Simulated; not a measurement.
Stepwise reaction of `C#C[Si](C)(C)Cl` with hydrogen chloride, as a gas-phase model of exchange steps in deposition or etching. ΔE in kJ/mol.

Computed with an electronic-structure code on PBE0-D4/def2-TZVP structures; ΔE is electronic, products minus reactants. CCSD(T)/CBS is the MP2 limit (def2-TZVPP, def2-QZVPP) plus CCSD(T) − MP2 in def2-TZVPP, frozen cores. This one scheme is used for every species. DFT in def2-TZVPP. B3LYP here is the variant with VWN-RPA as its local correlation; programs differ in this.

```json
{"step": "1", "reaction": "`C#C[Si](C)(C)Cl` + HCl → `C#C[Si](C)(Cl)Cl` + CH₄", "PBE-D4": "-97.3", "B3LYP-D4": "-100.4", "ωB97M-V": "-98.3", "CCSD(T)/CBS": "-97.3"}
```

Give the row of step 2, `C#C[Si](C)(Cl)Cl` + HCl → `C#C[Si](Cl)(Cl)Cl` + CH₄. (Estimate.)

Computed: 
```
step                                              reaction  PBE-D4  B3LYP-D4  ωB97M-V  CCSD(T)/CBS
   2  `C#C[Si](C)(Cl)Cl` + HCl → `C#C[Si](Cl)(Cl)Cl` + CH₄   -84.3     -86.7    -84.4        -83.7
```

By hand: ΔE of the 2 steps together at CCSD(T)/CBS.

(-97.3) + (-83.7) = -181.0 kJ/mol, or -90.5 kJ/mol a step.

In ΔE each step is higher than the one before. All are downhill at CCSD(T)/CBS. PBE-D4 differs from CCSD(T)/CBS by -0.6 to 0.0 kJ/mol a step. Isolated molecules leave out the surface, adducts and barriers. Largest T1 diagnostic: 0.011.

Wall times of runs on species here (2 to 13 atoms): PBE-D4/def2-TZVPP single point (5 runs), 0.25 to 3.6 s each on 2 to 4 threads, plus one NVIDIA H100 GPU for one of the runs; PBE0-D4/def2-TZVP vibrational analysis (4 runs), 1.5 s to 3.4 min each on 2 to 4 threads. They ran on AMD EPYC 7R13 or Arm Neoverse V2 (where recorded). Some hosts and some GPUs were shared, so the times are rough. The program was a development build.
